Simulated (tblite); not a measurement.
Compound: C6H11N3O.
Numbering: `[CH3:1][CH2:2][CH2:3][n:4]1[cH:5][c:6]([O:7][CH3:8])[n:9][n:10]1` (hydrogens: H11, H12, H13 on C1; H14, H15 on C2; H16, H17 on C3; H18 on C5; H19, H20, H21 on C8)

Computed with GFN2-xTB (tblite), gas phase: L-BFGS steps from a force-field or distance-geometry start until the largest atomic force falls under 0.01 eV/Å.

Step 4: E = -850.9702 eV
```
atom  x, y, z in Å  |  force x, y, z in eV/Å
C1     -2.6989   -0.8311   -0.2289   -0.055  -0.008   0.032
C2     -2.5428    0.2703    0.8140    0.060   0.036   0.265
C3     -1.4915    1.3545    0.5377    0.117  -0.093  -0.081
N4     -0.1546    0.8113    0.4082   -0.058   0.026   0.094
C5      0.4928    0.3628   -0.6968   -0.276   0.095  -0.224
C6      1.7371   -0.0264   -0.2397    0.063   0.004   0.129
O7      2.7388   -0.5321   -0.9806   -0.202  -0.012  -0.183
C8      3.9251   -0.8771   -0.2967   -0.005   0.009   0.124
N9      1.7651    0.1916    1.0887    0.067   0.043   0.174
N10     0.6379    0.6908    1.4610   -0.004  -0.030  -0.076
H11    -2.7979   -1.7776    0.2873   -0.076  -0.198  -0.073
H12    -1.8453   -0.9022   -0.8844    0.254   0.009  -0.110
H13    -3.5828   -0.6846   -0.8392   -0.045   0.073  -0.089
H14    -3.5114    0.7464    0.9732    0.088   0.136   0.021
H15    -2.2483   -0.1822    1.7594    0.003  -0.073   0.124
H16    -1.4879    2.0221    1.4043    0.144   0.006  -0.058
H17    -1.7245    1.9442   -0.3505   -0.004  -0.116  -0.134
H18     0.0770    0.3482   -1.6781   -0.073   0.073  -0.073
H19     4.6604   -0.0790   -0.3712    0.041   0.237   0.000
H20     4.3395   -1.7670   -0.7602   -0.071  -0.152  -0.134
H21     3.7034   -1.0660    0.7466    0.030  -0.064   0.273
```

Step 5: E = -850.9819 eV
```
atom  x, y, z in Å  |  force x, y, z in eV/Å
C1     -2.7007   -0.8329   -0.2250    0.008  -0.031  -0.050
C2     -2.5400    0.2686    0.8186    0.026   0.000   0.212
C3     -1.4881    1.3497    0.5377    0.032   0.042  -0.041
N4     -0.1551    0.8118    0.4076    0.058  -0.054  -0.022
C5      0.4898    0.3643   -0.7014   -0.143   0.084   0.033
C6      1.7351   -0.0248   -0.2384    0.006   0.003   0.006
O7      2.7356   -0.5314   -0.9797   -0.164  -0.026  -0.083
C8      3.9206   -0.8754   -0.2903    0.040  -0.020   0.036
N9      1.7654    0.1919    1.0890   -0.015   0.069   0.125
N10     0.6364    0.6915    1.4584    0.028  -0.034   0.010
H11    -2.7987   -1.7865    0.2834   -0.085  -0.096  -0.093
H12    -1.8470   -0.8995   -0.8837    0.244  -0.007  -0.059
H13    -3.5783   -0.6813   -0.8454   -0.052   0.061  -0.011
H14    -3.5047    0.7520    0.9728    0.051   0.122   0.046
H15    -2.2478   -0.1841    1.7641    0.002  -0.073   0.132
H16    -1.4813    2.0248    1.4009    0.119  -0.038  -0.080
H17    -1.7220    1.9376   -0.3516   -0.023  -0.118  -0.140
H18     0.0739    0.3513   -1.6799   -0.094   0.068  -0.144
H19     4.6574   -0.0787   -0.3761    0.015   0.235   0.062
H20     4.3346   -1.7613   -0.7627   -0.070  -0.176  -0.099
H21     3.7061   -1.0705    0.7558    0.019  -0.014   0.160
```

Step 6: E = -850.9932 eV
```
atom  x, y, z in Å  |  force x, y, z in eV/Å
C1     -2.7015   -0.8354   -0.2221    0.068  -0.022  -0.101
C2     -2.5366    0.2665    0.8267    0.007  -0.055   0.075
C3     -1.4842    1.3456    0.5373   -0.023   0.073  -0.025
N4     -0.1540    0.8108    0.4056   -0.015  -0.021   0.035
C5      0.4849    0.3674   -0.7045    0.072  -0.008   0.032
C6      1.7324   -0.0229   -0.2378   -0.084   0.036  -0.009
O7      2.7294   -0.5312   -0.9793   -0.001  -0.074   0.052
C8      3.9168   -0.8740   -0.2833    0.053  -0.031  -0.054
N9      1.7650    0.1935    1.0910   -0.020   0.032  -0.050
N10     0.6351    0.6917    1.4567   -0.010  -0.006   0.077
H11    -2.8014   -1.7976    0.2771   -0.079   0.042  -0.126
H12    -1.8447   -0.8967   -0.8836    0.168  -0.019   0.032
H13    -3.5744   -0.6765   -0.8520   -0.009   0.045   0.085
H14    -3.4964    0.7607    0.9736    0.020   0.082   0.076
H15    -2.2472   -0.1878    1.7722   -0.005  -0.055   0.114
H16    -1.4719    2.0269    1.3955    0.086  -0.037  -0.068
H17    -1.7198    1.9279   -0.3556   -0.045  -0.119  -0.128
H18     0.0686    0.3561   -1.6850   -0.058   0.065  -0.067
H19     4.6540   -0.0741   -0.3798   -0.066   0.146   0.120
H20     4.3277   -1.7583   -0.7671   -0.075  -0.124  -0.024
H21     3.7093   -1.0755    0.7685    0.018   0.052  -0.047
```

Step 7: E = -850.9991 eV
```
atom  x, y, z in Å  |  force x, y, z in eV/Å
C1     -2.7004   -0.8364   -0.2228    0.090   0.012  -0.067
C2     -2.5350    0.2648    0.8319   -0.005  -0.065  -0.016
C3     -1.4827    1.3447    0.5362   -0.062   0.031  -0.003
N4     -0.1543    0.8103    0.4062    0.013  -0.035  -0.025
C5      0.4830    0.3688   -0.7065    0.090  -0.012   0.092
C6      1.7302   -0.0215   -0.2370   -0.048   0.013  -0.075
O7      2.7264   -0.5327   -0.9789    0.046  -0.073   0.127
C8      3.9164   -0.8740   -0.2814    0.035  -0.023  -0.070
N9      1.7650    0.1948    1.0914   -0.042   0.021  -0.076
N10     0.6344    0.6916    1.4573   -0.015   0.003   0.066
H11    -2.8043   -1.8019    0.2721   -0.063   0.087  -0.132
H12    -1.8396   -0.8960   -0.8833    0.093  -0.018   0.081
H13    -3.5734   -0.6735   -0.8533    0.030   0.045   0.101
H14    -3.4926    0.7660    0.9755    0.031   0.034   0.083
H15    -2.2469   -0.1906    1.7782   -0.010  -0.033   0.075
H16    -1.4661    2.0272    1.3921    0.056  -0.005  -0.051
H17    -1.7199    1.9215   -0.3602   -0.049  -0.120  -0.103
H18     0.0653    0.3594   -1.6882   -0.030   0.062  -0.009
H19     4.6515   -0.0686   -0.3789   -0.112   0.057   0.122
H20     4.3233   -1.7602   -0.7697   -0.068  -0.050   0.023
H21     3.7109   -1.0767    0.7735    0.022   0.069  -0.142
```

Question: Estimate the geometry and energy of step 8. (The exact step hangs on the optimiser's Hessian estimate; all steps are aligned on step 7, rigid shifts and turns removed.)

Answer: E = -851.0059 eV, largest force 0.196 eV/Å
```
atom  x, y, z in Å  |  force x, y, z in eV/Å
C1     -2.6973   -0.8371   -0.2246    0.076   0.062  -0.002
C2     -2.5331    0.2619    0.8377   -0.002  -0.046  -0.066
C3     -1.4822    1.3435    0.5347   -0.058  -0.046  -0.002
N4     -0.1545    0.8090    0.4064   -0.018  -0.010  -0.020
C5      0.4813    0.3706   -0.7078    0.081  -0.027   0.038
C6      1.7279   -0.0200   -0.2376   -0.009   0.004  -0.041
O7      2.7233   -0.5359   -0.9761    0.079  -0.073   0.106
C8      3.9166   -0.8744   -0.2804   -0.004  -0.004  -0.056
N9      1.7640    0.1969    1.0911   -0.030  -0.007  -0.087
N10     0.6332    0.6914    1.4588   -0.023   0.008  -0.005
H11    -2.8091   -1.8054    0.2635   -0.036   0.099  -0.112
H12    -1.8313   -0.8956   -0.8814    0.017  -0.011   0.112
H13    -3.5718   -0.6690   -0.8528    0.074   0.054   0.083
H14    -3.4874    0.7728    0.9795    0.042  -0.038   0.079
H15    -2.2469   -0.1946    1.7865   -0.018   0.002  -0.005
H16    -1.4581    2.0276    1.3873    0.011   0.039  -0.033
H17    -1.7212    1.9116   -0.3679   -0.051  -0.120  -0.053
H18     0.0611    0.3647   -1.6916    0.016   0.057   0.089
H19     4.6463   -0.0608   -0.3751   -0.130  -0.037   0.097
H20     4.3169   -1.7637   -0.7724   -0.036   0.033   0.062
H21     3.7133   -1.0766    0.7765    0.021   0.063  -0.184
```

The energy changes by -0.0068 eV. The first-order estimate −F·Δx gives -0.0097 eV and the mean of the old and new forces, exact on a quadratic surface, -0.0068 eV. The step makes an angle of 53° with the force vector and moves no atom by more than 0.013 Å.

The cost below is that of the whole relaxation. Hardware: an Arm Neoverse V2 with one thread, no GPU, shared host with 192 logical CPUs at a one-minute load of 83. Cost: 0.72 s.
